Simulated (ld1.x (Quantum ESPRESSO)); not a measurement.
**Pt (Z = 78) ultrasoft: all-electron and pseudo phase curves**

* Element: Pt (Z = 78)
* Generator: ld1.x (Quantum ESPRESSO) 7.5
* Type: ultrasoft
* Functional: PBE
* Relativity: scalar-relativistic
* Frozen core: [Xe] 4f14
* Valence charge: 10
* Reference configuration: 5d9 6s1 6p0
* Partial waves: 6s (bound): rcut 1.85, rcutus 2.20 bohr; 6s channel at 3.6 Ry: rcut 1.85, rcutus 2.20 bohr; 6p (bound, empty): rcut 2.75, rcutus 3.75 bohr; 6p channel at 3.5 Ry: rcut 2.75, rcutus 3.75 bohr; 5d (bound): rcut 1.20, rcutus 1.35 bohr; 5d channel at 2.85 Ry: rcut 1.20, rcutus 1.35 bohr
* Local potential: all-electron potential smoothed inside 2.00 bohr (lloc = -1)
* Core correction: none
* Augmentation charge: PSQ, inside the norm-conserving radii

The phase is arctan(r·u′/u) with u = r·R(r), unwrapped; energies in Ry, scanned from -2 to 5 Ry. A pole is an energy at which the radial function vanishes at the test radius. The pseudo phase is shifted by a multiple of π to meet the all-electron one at the reference energy, and phase errors are pseudo minus all-electron; the curves can meet again beyond the range given. Levels narrower than the energy grid can be missing from the lists of poles.

```tsv
channel	radius (bohr)	reference energy (Ry)	poles, all-electron	poles, pseudo	unbroken range about the reference energy with phases within 0.05 rad	phase error 1 Ry above the reference energy (rad)
s	4.05	-0.42	-0.15, 2.88	-0.15, 2.88	the whole range	-0.000
p	4.05	-0.06	0.61, 3.91	0.60, 3.89, 4.42	below 1.7	-0.006
d	4.05	-0.45	-0.42, 1.93	-0.42, 1.93	the whole range	+0.000
```

Phases in the p channel:

```tsv
E (Ry)	all-electron	pseudo
-2.00	1.387	1.386
-1.76	1.373	1.372
-1.52	1.355	1.355
-1.28	1.332	1.331
-1.04	1.299	1.298
-0.80	1.247	1.246
-0.56	1.152	1.151
-0.32	0.917	0.915
-0.08	-0.056	-0.056
0.16	-1.185	-1.187
0.40	-1.465	-1.467
0.64	-1.581	-1.585
0.88	-1.658	-1.663
1.12	-1.728	-1.737
1.36	-1.815	-1.830
1.60	-1.962	-1.993
1.84	-2.328	-2.421
2.08	-3.430	-3.578
2.32	-4.200	-4.236
2.56	-4.437	-4.448
2.80	-4.542	-4.546
3.04	-4.602	-4.604
3.28	-4.643	-4.643
3.52	-4.674	-4.674
3.76	-4.699	-4.699
4.00	-4.721	-4.724
4.24	-4.742	-4.760
4.48	-4.763	-7.877
4.72	-4.786	-7.912
4.96	-4.813	-7.940
```

Timing: the run behind this needed 2.7 s of wall time on one thread (processor not recorded).
